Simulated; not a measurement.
Question: Excited configurations of Rn I: one electron is placed in a higher orbital outside [Hg] 6p5. The ground configuration is [Rn]. Method: scalar-relativistic Kohn-Sham, PBE, spin-polarised, spherical densities, point nucleus; open shells are filled with parallel spins first (spin-orbit coupling, left out, can overturn this in heavy ions); computed with a radial shooting solver on a logarithmic mesh with Libxc functionals. Excitation = E - E(ground); binding = E(ion) - E, where the ion is the core of charge +1; n* = 1/sqrt(2 binding) in atomic units, and the quantum defect is n - n*.

| outer orbital | excitation (eV) | binding (eV) | n* | quantum defect | eigenvalue (eV) | <r> (bohr) |
|---|---|---|---|---|---|---|
| 7s | 7.530 | 4.056 | 1.832 | 5.168 | -2.305 | 5.585 |
| 7p | 9.101 | 2.485 | 2.340 | 4.660 | -1.387 | 8.060 |

Estimate the row for 7d.

Answer: excitation (eV) 10.258; binding (eV) 1.327; n* 3.202; quantum defect 3.798; eigenvalue (eV) -0.737; <r> (bohr) 14.15. The Delta-SCF ionisation energy is 11.585 eV (NIST Atomic Spectra Database: 10.749 eV, measured). Self-interaction in the functional shifts the binding energies and quantum defects, so they are the method's values and not measured ones. Open shells are spherical and high-spin; term and fine-structure splittings are not resolved. Spin-orbit splitting is averaged out at the scalar-relativistic level.

Cost: 5 timed runs behind this took 0.35 to 0.56 s of wall time each (median 0.39 s), on one thread (processor not recorded).
